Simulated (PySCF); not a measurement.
The PySCF input:
```python
from pyscf import gto, scf, cc

mol = gto.Mole()
mol.atom = '''
    C    -0.01166182   -0.08945283   -1.26513497
    C    -0.00757544   -0.00008331   -0.00740794
    H     0.04865840    0.76815996   -1.92812251
    H    -0.05703832   -1.03326988   -1.79977604
    O     0.10024135    0.07934483    1.19620992
    H    -0.67812734    0.16756814    1.79347667
'''
mol.basis = 'def2-sv(p)'
mol.charge = 1
mol.verbose = 4
mol.build()

mf = scf.RHF(mol)
mf = mf.density_fit(auxbasis='def2-universal-jkfit')
mf.kernel()

mycc = cc.CCSD(mf)
mycc.kernel()
print('E(CCSD) = %.10f' % mycc.e_tot)
mf.analyze()
```

Q: What total energy does DF-CCSD/def2-SV(P) (PySCF) give?

A: -152.290858 Ha

Q: Estimate the coupled-cluster correlation energy (without the perturbative part) that DF-CCSD/def2-SV(P) returns for this input.

A: -0.4400 Eh

Q: Predict the nuclear repulsion energy from DF-CCSD/def2-SV(P).

A: 65.4538 Eh

Q: Predict the SCF-reference HOMO energy from DF-CCSD/def2-SV(P).

A: -18.44 eV
